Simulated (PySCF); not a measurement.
A series of related molecules.

All values: PBE0/pcSseg-1 (PySCF) at GFN2-xTB geometries, gas phase, one conformer each.

Question: Rank by HOMO–LUMO gap, lowest first.
A. `C1[Si@H](OC([SiH2]1)=O)C(C)=C`
B. `C=C(C)[C@H]1C[SiH2]C1=O`
C. `C=C[Si@H]1C[SiH2]C1=O`

Answer: C (4.06 eV), B (5.17 eV), A (6.80 eV).

Question: Rank by dipole moment, highest first.
A. `[CH2:1]=[C:2]([CH3:3])[Si@@H:4]1[CH2:5][SiH2:6][C:7]1=[O:8]` with C1–C2–Si4–C5 -14°, C2–Si4–C5–Si6 -101°, Si4–C5–Si6–C7 -8°, C5–Si6–C7–O8 -171°, C2–Si4–C7–Si6 108°
B. `[CH2:1]=[CH:2][Si@H:3]1[CH2:4][SiH2:5][C:6]1=[O:7]` with C1–C2–Si3–C4 -15°
C. `[CH2:1]=[C:2]([CH3:3])[Si@@H:4]1[CH2:5][SiH2:6][C:7](=[O:8])[O:9]1` with C1–C2–Si4–C5 103°

Answer: C (4.83 D), B (2.76 D), A (2.52 D).

All values together:

| SMILES | change | formula | μ (D) | HOMO (eV) | LUMO (eV) | lowest IAO charge (e) | highest IAO charge (e) | lowest Hirshfeld charge (e) | highest Hirshfeld charge (e) |
| --- | --- | --- | --- | --- | --- | --- | --- | --- | --- |
| C=C(C)[Si@@H]1C[SiH2]C1=O | parent | C5H10OSi2 | 2.52 | -5.96 | -1.90 | -0.831 (C) | +0.795 (Si) | -0.255 (C) | +0.342 (Si) |
| C=C(C)[Si@@H]1C[SiH2]C(=O)O1 | O inserted into a C-Si bond | C5H10O2Si2 | 4.83 | -7.37 | -0.56 | -0.861 (C) | +1.115 (Si) | -0.260 (O) | +0.424 (Si) |
| C=C(C)[C@H]1C[SiH2]C1=O | Si replaced by C | C6H10OSi | 2.38 | -6.49 | -1.32 | -0.545 (C) | +0.644 (Si) | -0.220 (O) | +0.338 (Si) |
| C=C[Si@H]1C[SiH2]C1=O | terminal C group replaced by H | C4H8OSi2 | 2.76 | -5.96 | -1.90 | -0.836 (C) | +0.806 (Si) | -0.256 (C) | +0.346 (Si) |

Conformers: `[CH2:1]=[C:2]([CH3:3])[Si@@H:4]1[CH2:5][SiH2:6][C:7]1=[O:8]` with C1–C2–Si4–C5 -14°, C2–Si4–C5–Si6 -101°, Si4–C5–Si6–C7 -8°, C5–Si6–C7–O8 -171°, C2–Si4–C7–Si6 108°; `[CH2:1]=[C:2]([CH3:3])[Si@@H:4]1[CH2:5][SiH2:6][C:7](=[O:8])[O:9]1` with C1–C2–Si4–C5 103°; `[CH2:1]=[C:2]([CH3:3])[C@H:4]1[CH2:5][SiH2:6][C:7]1=[O:8]` with C1–C2–C4–C5 -23°, C2–C4–C5–Si6 101°, C4–C5–Si6–C7 9°, C5–Si6–C7–O8 169°, C2–C4–C7–Si6 -110°; `[CH2:1]=[CH:2][Si@H:3]1[CH2:4][SiH2:5][C:6]1=[O:7]` with C1–C2–Si3–C4 -15°.

Q: Give the shifts from the parent, `C=C(C)[Si@@H]1C[SiH2]C1=O`.

A: 
| SMILES | change in μ (D) | change in HOMO (eV) | change in LUMO (eV) |
| --- | --- | --- | --- |
| C=C(C)[Si@@H]1C[SiH2]C(=O)O1 | +2.31 | -1.41 | +1.34 |
| C=C(C)[C@H]1C[SiH2]C1=O | -0.14 | -0.53 | +0.58 |
| C=C[Si@H]1C[SiH2]C1=O | +0.24 | 0.00 | 0.00 |

Run times: 4 timed runs behind this (PBE0/pcSseg-1 NMR shielding; inputs of 15 to 19 atoms) took 61 s to 2.2 min of wall time each, on one thread of Arm Neoverse N1 or Intel Xeon at 2.5 GHz. The hosts were shared with other jobs.
